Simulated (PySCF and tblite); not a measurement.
The numbers below are computed, except where a source is named.
C5H9F3, numbered as in [CH3:1][CH2:2][CH2:3][CH2:4][C:5]([F:6])([F:7])[F:8].

Level: PBE0-D3(BJ)/def2-TZVP//PBE0-D3(BJ)/def2-SVP, thermal terms from GFN2-xTB, symmetry numbers and mirror pairs counted. Conformers within 4 kcal/mol (GFN2-xTB free energy) were kept, 7 at most. (PySCF 2.14, tblite 0.8.)

Torsions listed: C1–C2–C3–C4, C2–C3–C4–C5. Of a mirror pair one member is shown.

```json
{"conformer": "1", "shape": "63°, 176°", "symmetry": "C1 (pair)", "dipole D": "2.50"}
{"conformer": "2", "shape": "-58°, -63°", "symmetry": "C1 (pair)", "dipole D": "2.28"}
{"conformer": "3", "shape": "-92°, 64°", "symmetry": "C1 (pair)", "dipole D": "2.31"}
{"conformer": "4", "shape": "-179°, -178°", "symmetry": "Cs", "dipole D": "2.47"}
```

Task: Which of these conformers is the most populated at 298.15 K, and with what share?

Result: Conformer 4, about 58 %. The lead over the next is within the error of the method.

Task: Give the DFT energies and free energies relative to the lowest, and all weights.

Result: 
```
conformer         shape  E(DFT) kcal/mol  G(298.15 K) kcal/mol  weight %
        1     63°, 176°             0.54                  0.28      36.8
        2    -58°, -63°             1.33                  1.50       4.6
        3     -92°, 64°             3.35                  3.53       0.2
        4  -179°, -178°             0.00                  0.00      58.5
```

Task: How does its share change from 250 K to 373.15 K?

Result: From 64 % to 52 %; the mixing entropy goes from 2.02 to 2.48 cal/(mol K).

Run time: the calculation behind this (17 atoms in its input) took 7.2 min (wall time) on one thread of Arm Neoverse V2. The host was shared with other jobs.
